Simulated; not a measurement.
Reactions of CH6NPSi, SMILES `C1NP[SiH2]1`.

Isolated molecules relaxed with PBE0-D4/def2-TZVP; ΔE leaves out vibrations. CCSD(T)/CBS adds triple-zeta CCSD(T) − MP2 to the extrapolated MP2 energy (def2 sets, frozen cores). This one scheme is used for every species, atoms too. Open shells (•) are unrestricted, without spin–orbit coupling. Spin–orbit coupling would lower the free atoms: a little for C, Si. One conformer a species, not always the lowest.

```
                                 reaction  CCSD(T)/CBS(def2) (kJ/mol)
             `C1NP[SiH2]1` → `P[SiH]1CN1`                          15
`C1NP[SiH2]1` → C• + 6 H• + N• + P• + Si•                        3271
            `C1NP[SiH2]1` → `PN1C[SiH2]1`                          44
             `C1NP[SiH2]1` → `C=NP[SiH3]`                           ?
```

Fill in the missing values. (An estimate is asked.)

The program gave: `C1NP[SiH2]1` → `C=NP[SiH3]`: +31.9 kJ/mol.

Largest T1 diagnostic: 0.015, for `C=NP[SiH3]`.

Wall times of runs on species here (10 atoms): PBE0-D4/def2-TZVP relaxation (4 runs), 32 s to 2.6 min each; PBE0-D4/def2-TZVP vibrational analysis (4 runs), 2.6 to 5.7 min each. They ran on 2 threads of various AMD EPYC and Arm Neoverse processors. The hosts were shared, and the program was a development build.
